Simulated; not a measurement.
Program: an electronic-structure code.

Input:

```yaml
crystal:
  periodic: [false, false, false]
  atoms:
    - { symbol: Al, position_ang: [0.133878, 0.177601, 0.264856] }
    - { symbol: Cl, position_ang: [0.085199, -0.33185, 2.367692] }
    - { symbol: Cl, position_ang: [1.92583, 0.046365, -0.747789] }
    - { symbol: Cl, position_ang: [-1.422226, 0.18821, -1.15885] }
basis:
  gaussian: { orbitals: cc-pVDZ }
hamiltonian:
  xc: pbe0
  dispersion: d4
md:
  timestep: 1.0
  n_steps: 25
  ensemble: nvt_langevin
  initial_velocities: maxwell_boltzmann
  seed: 189650
```

Launched with:

```bash
$ dft run input.yaml --threads 1 --pin off --max-ram 2048MiB --backend cpu --events-out ev --progress --plain --runs-dir out
```

What happens when this is run?

The program refused the input.

```
Error: invalid value for `md.temperature`: is required — the nvt_* ensembles, npt_langevin and the maxwell_boltzmann velocity draw need a target temperature in K
```

The PBE0-D4/cc-pVDZ dynamics run behind this (4 atoms in its input) lasted 0.03 s of wall time on one thread of Arm Neoverse V1. The host was shared, so the time is rough. The program was a development build.
